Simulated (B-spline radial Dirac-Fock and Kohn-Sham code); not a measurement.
Scattering functions of Ra⁵²⁺

System: Ra⁵²⁺, [Ar] 3d10 4s2 4p6.

The run's input, task.json:

```json
{"items": [{
  "Z": 88,
  "q": 52,
  "cfg": [[1, 0, 2], [2, 0, 2], [2, 1, 6], [3, 0, 2], [3, 1, 6], [3, 2, 10], [4, 0, 2], [4, 1, 6]],
  "A": 226,
  "rrms": 5.7211,
  "do": ["scatter"],
  "s": [0.0, 0.08, 0.09, 0.11, 0.14, 0.17, 0.21, 0.26, 0.32, 0.39, 0.47, 0.58, 0.71, 0.88, 1.07, 1.32, 1.62, 1.98, 2.43, 2.99, 3.66, 4.49, 5.51],
  "pz": [0, 0.1, 0.14, 0.19, 0.26, 0.35, 0.48, 0.65, 0.89, 1.2, 1.7, 2.3, 3.1, 4.3, 5.8, 8.0, 11.0, 15.0, 20.0, 28.0, 38.0],
  "hv_scatter": [10000, 17479.3, 20000, 30000, 50000, 100000, 200000, 1000000]
}]}
```

Launch: `python xray_run.py task.json out`

Level of theory: Dirac-Fock orbitals of the configuration average with a finite nucleus; a radial B-spline solver. f₀ is the Fourier transform of the spherical electron density, S the Waller-Hartree incoherent function, and s = sin θ/λ.

```csv
s (Å⁻¹),f₀,S
0,36.000,0.000
0.08,35.933,0.067
0.09,35.915,0.084
0.11,35.873,0.126
0.14,35.795,0.203
0.17,35.699,0.298
0.21,35.542,0.452
0.26,35.303,0.684
0.32,34.953,1.019
0.39,34.465,1.478
0.47,33.810,2.078
0.58,32.762,3.006
0.71,31.348,4.200
0.88,29.309,5.826
1.07,26.925,7.632
1.32,23.868,9.890
1.62,20.607,12.358
1.98,17.445,14.909
2.43,14.445,17.474
2.99,11.577,20.041
3.66,8.897,22.651
4.49,6.659,25.318
5.51,5.260,27.810
```

f₀ starts at the number of electrons, 36, and has fallen to half at s ≈ 1.92 Å⁻¹. The sum of ⟨r²⟩ over the electrons is 1.425 bohr².

Values without a named source are computed, but for edge energies of neutral atoms, which are taken from tables.
